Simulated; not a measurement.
Reaction (ligand exchange at the Si–S bond): `SS[SiH]1CO1` + H–F → `F[SiH]1CO1` + `SS`

Computed with an electronic-structure code on PBE0-D4/def2-TZVP structures; ΔE is electronic, products minus reactants. CBS: MP2 limit from def2 TZ/QZ plus the TZ coupled-cluster correction, frozen cores. This one scheme is used for every species. Functionals use def2-TZVPP. HSE06 is defined as in plane-wave codes. One conformer a species, not always the lowest.

`SS[SiH]1CO1`:

```xyz
9

S     2.096   -0.742   -1.109
S     1.915   -0.354    0.909
Si   -0.112    0.264    0.980
C    -1.109    0.741   -0.438
O    -1.245   -0.616    0.165
H     1.577   -1.984   -1.097
H    -0.398    0.649    2.379
H    -2.016    1.335   -0.342
H    -0.708    0.707   -1.448
```

H–F:

Z-matrix (Å, degrees):
```
F
H 1 0.920
```

`F[SiH]1CO1`:

Cartesian coordinates in Å:
```
F -1.614 1.292 0.538
Si -0.772 -0.031 0.317
C 0.812 -0.011 -0.516
O 0.719 -0.115 0.982
H -1.689 -1.169 0.470
H 1.271 -0.890 -0.963
H 1.272 0.924 -0.828
```

`SS`:

Z-matrix (Å, degrees):
```
S
S 1 2.046
H 1 1.347 2 98.6
H 2 1.347 1 98.6 3 -90.5
```

```csv
level,ΔE (eV)
BLYP-D4,-0.75
PBE0-D4,-0.66
HSE06-D4,-0.66
BHLYP-D4,-0.84
PBE-QIDH,-0.74
PBE,-0.72
BLYP,-0.93
MP2/def2-TZVPP,-0.71
```

**Question.** What does CCSD(T)/CBS give? (An estimate is asked.)

**Answer.** The program gave: -0.74 eV. The listed levels differ from it by -0.01, 0.08, 0.08, -0.10, 0.00, 0.02, -0.19, 0.03 eV.

**Question.** What do rigid-rotor, harmonic-oscillator terms from PBE0-D4/def2-TZVP frequencies (298.15 K, 1 bar) make of the CCSD(T)/CBS value? (Estimate.)

**Answer.** Computed: ΔZPE = 0.00 eV, ΔH = -0.77 eV, ΔS = 14 J/(mol·K), ΔG = -0.81 eV.

Largest T1 diagnostic among the species: 0.014.

From BLYP to BHLYP (50 % exact exchange), in def2-TZVPP and without D4, ΔE moves by −0.05 eV. The D4 term adds +0.15 eV with B3LYP and +0.09 eV with PBE0; it sums over pairs of atoms, weighted by their polarisabilities, and B3LYP, whose exchange is more repulsive, gets the larger term.

B3LYP here is the variant with VWN-RPA as its local correlation; programs differ in this.

CCSD(T)/CBS has its own doubt, a few kJ/mol and more with outer-core shells, so smaller differences from it don't rank the levels.

Wall times of runs on species here (2 to 9 atoms): BLYP-D4/def2-TZVPP single point (4 runs), 0.15 to 2.6 s each; BHLYP-D4/def2-TZVPP single point (4 runs), 0.2 to 4.3 s each; PBE0-D4/def2-TZVPP single point (4 runs), 0.15 to 4.3 s each; PBE0-D4/def2-TZVP relaxation (4 runs), 0.76 to 49 s each; CCSD(T)/def2-TZVPP single point (4 runs), 0.25 s to 2.4 min each; PBE0-D4/def2-TZVP vibrational analysis (4 runs), 1.2 s to 2.8 min each. They ran on 2 to 4 threads of Arm Neoverse V2 (where recorded). Some hosts were shared with other jobs. The program was a development build.
